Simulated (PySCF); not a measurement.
C₂H₅FSi₂, SMILES [SiH3][Si@H](F)C#C. Heavy atoms are numbered as in [CH:1]#[C:2][Si@@H:3]([F:4])[SiH3:5]. Hydrogens are named by the atom that carries them.

The structure is a stationary point at B3LYP-D3(BJ)/def2-SVP. The structure was generated by enumeration; whether it is a known compound was not checked.

Computed with PBE0/def2-TZVP in PySCF.

Atomic charges (e), one atom of each kind:

```json
[
 {"atom": "C1 (CH)", "meta-Löwdin": "-0.13", "IAO": "-0.17", "Löwdin": "-0.07", "Mulliken": "-0.17"},
 {"atom": "C2", "meta-Löwdin": "-0.31", "IAO": "-0.36", "Löwdin": "-0.21", "Mulliken": "-0.18"},
 {"atom": "Si3 (SiH)", "meta-Löwdin": "0.86", "IAO": "0.99", "Löwdin": "0.11", "Mulliken": "0.52"},
 {"atom": "F4", "meta-Löwdin": "-0.50", "IAO": "-0.54", "Löwdin": "-0.02", "Mulliken": "-0.32"},
 {"atom": "Si5 (SiH3)", "meta-Löwdin": "0.19", "IAO": "0.27", "Löwdin": "0.14", "Mulliken": "-0.01"},
 {"atom": "H on C1", "meta-Löwdin": "0.18", "IAO": "0.21", "Löwdin": "0.13", "Mulliken": "0.19"},
 {"atom": "H on Si3", "meta-Löwdin": "-0.09", "IAO": "-0.13", "Löwdin": "-0.02", "Mulliken": "-0.03"},
 {"atom": "H on Si5", "meta-Löwdin": "-0.06", "IAO": "-0.09", "Löwdin": "-0.03", "Mulliken": "0.00"}
]
```

Computed Mayer and Wiberg (Löwdin basis) orders of the bonds:
```
bond     Mayer  Wiberg
-------  -----  ------
C1–C2     2.68    2.99
C2–Si3    1.01    1.17
Si3–F4    1.09    1.66
Si3–Si5   0.94    1.09
```
